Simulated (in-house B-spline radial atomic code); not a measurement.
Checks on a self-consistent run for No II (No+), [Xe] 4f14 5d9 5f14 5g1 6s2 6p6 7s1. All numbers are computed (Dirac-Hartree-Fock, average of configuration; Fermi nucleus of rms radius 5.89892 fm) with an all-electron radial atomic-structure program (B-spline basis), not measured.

```json
{"orbital": "1s1/2", "q": "2", "ε (Eh)": "-5527.66914", "<1/r>": "149.405", "<r²>": "0.000192864", "small-component weight": "0.1628"}
{"orbital": "2s1/2", "q": "2", "ε (Eh)": "-1083.80220", "<1/r>": "38.7711", "<r²>": "0.00278747", "small-component weight": "0.03924"}
{"orbital": "2p1/2", "q": "2", "ε (Eh)": "-1048.34331", "<1/r>": "38.809", "<r²>": "0.0018715", "small-component weight": "0.039502"}
{"orbital": "2p3/2", "q": "4", "ε (Eh)": "-809.75956", "<1/r>": "25.7009", "<r²>": "0.00302268", "small-component weight": "0.031796"}
{"orbital": "3s1/2", "q": "2", "ε (Eh)": "-286.34097", "<1/r>": "13.9044", "<r²>": "0.0181313", "small-component weight": "0.013673"}
{"orbital": "3p1/2", "q": "2", "ε (Eh)": "-270.04218", "<1/r>": "13.8234", "<r²>": "0.0161108", "small-component weight": "0.013656"}
{"orbital": "3p3/2", "q": "4", "ε (Eh)": "-213.11930", "<1/r>": "10.3508", "<r²>": "0.0220881", "small-component weight": "0.0114"}
{"orbital": "3d3/2", "q": "4", "ε (Eh)": "-188.07050", "<1/r>": "10.2324", "<r²>": "0.0163996", "small-component weight": "0.011255"}
{"orbital": "3d5/2", "q": "6", "ε (Eh)": "-177.37920", "<1/r>": "9.61509", "<r²>": "0.017958", "small-component weight": "0.010728"}
{"orbital": "4s1/2", "q": "2", "ε (Eh)": "-79.53649", "<1/r>": "5.94629", "<r²>": "0.0823919", "small-component weight": "0.0051349"}
{"orbital": "4p1/2", "q": "2", "ε (Eh)": "-71.88529", "<1/r>": "5.83987", "<r²>": "0.0811431", "small-component weight": "0.0050394"}
{"orbital": "4p3/2", "q": "4", "ε (Eh)": "-56.12412", "<1/r>": "4.6841", "<r²>": "0.105668", "small-component weight": "0.0042242"}
{"orbital": "4d3/2", "q": "4", "ε (Eh)": "-44.14414", "<1/r>": "4.50108", "<r²>": "0.102731", "small-component weight": "0.0039826"}
{"orbital": "4d5/2", "q": "6", "ε (Eh)": "-41.36387", "<1/r>": "4.2833", "<r²>": "0.110213", "small-component weight": "0.0037862"}
{"orbital": "5s1/2", "q": "2", "ε (Eh)": "-19.66025", "<1/r>": "2.67965", "<r²>": "0.337521", "small-component weight": "0.0017644"}
{"orbital": "5p1/2", "q": "2", "ε (Eh)": "-16.37709", "<1/r>": "2.56814", "<r²>": "0.358898", "small-component weight": "0.0016614"}
{"orbital": "5p3/2", "q": "4", "ε (Eh)": "-12.25108", "<1/r>": "2.13276", "<r²>": "0.465804", "small-component weight": "0.0013529"}
{"orbital": "4f5/2", "q": "6", "ε (Eh)": "-25.60206", "<1/r>": "4.04454", "<r²>": "0.0983026", "small-component weight": "0.0034284"}
{"orbital": "4f7/2", "q": "8", "ε (Eh)": "-24.82920", "<1/r>": "3.96305", "<r²>": "0.101693", "small-component weight": "0.0033468"}
{"orbital": "5d3/2", "q": "3.6", "ε (Eh)": "-7.45429", "<1/r>": "1.91486", "<r²>": "0.560371", "small-component weight": "0.0011318"}
{"orbital": "5d5/2", "q": "5.4", "ε (Eh)": "-6.82827", "<1/r>": "1.82715", "<r²>": "0.604392", "small-component weight": "0.0010594"}
{"orbital": "5f5/2", "q": "6", "ε (Eh)": "-1.33288", "<1/r>": "1.35344", "<r²>": "1.13623", "small-component weight": "0.00061848"}
{"orbital": "5f7/2", "q": "8", "ε (Eh)": "-1.23211", "<1/r>": "1.31201", "<r²>": "1.21564", "small-component weight": "0.00058625"}
{"orbital": "5g7/2", "q": "0.44444", "ε (Eh)": "-0.08004", "<1/r>": "0.0801616", "<r²>": "205.717", "small-component weight": "2.1387e-06"}
{"orbital": "5g9/2", "q": "0.55556", "ε (Eh)": "-0.08004", "<1/r>": "0.0801641", "<r²>": "205.71", "small-component weight": "2.1389e-06"}
{"orbital": "6s1/2", "q": "2", "ε (Eh)": "-3.52291", "<1/r>": "1.12132", "<r²>": "1.63511", "small-component weight": "0.00043656"}
{"orbital": "6p1/2", "q": "2", "ε (Eh)": "-2.42516", "<1/r>": "1.01408", "<r²>": "1.97004", "small-component weight": "0.00036601"}
{"orbital": "6p3/2", "q": "4", "ε (Eh)": "-1.70120", "<1/r>": "0.815724", "<r²>": "2.8281", "small-component weight": "0.00025012"}
{"orbital": "7s1/2", "q": "1", "ε (Eh)": "-0.67202", "<1/r>": "0.397314", "<r²>": "11.0243", "small-component weight": "6.0133e-05"}
```

Electron-electron repulsion V_ee = 12867.5611 hartree.

Task: What total energy follows from the eigenvalues?

Result: The eigenvalues count the repulsion twice, so E = Σqε - V_ee = -23866.908 - 12867.561 = -36734.469 hartree; the run printed -36734.469.

Task: Does the Dirac virial theorem hold?

Result: For a point nucleus E = -2c²Σq·w, with w the small-component weight. Here Σq·w = 0.97627 and c = 137.0360, so the ratio E/(-2c²Σq·w) is 1.001853; the finite nucleus accounts for the departure from 1.

Task: What diamagnetic shielding (Lamb formula) and susceptibility (Langevin formula) do the radii give?

Result: σ = (α²/3)Σq<1/r> = 956.652/(3·137.036²) = 16981 ppm, and χ = -0.79199×10⁻⁶·Σq<r²> = -209×10⁻⁶ cm³/mol with Σq<r²> = 263.92 bohr². Both are non-relativistic formulas without the paramagnetism of open shells; for so heavy an element the full relativistic shielding is larger by tens of per cent and can be twice as large.

The calculation behind this took 5.4 s on one thread (processor not recorded).
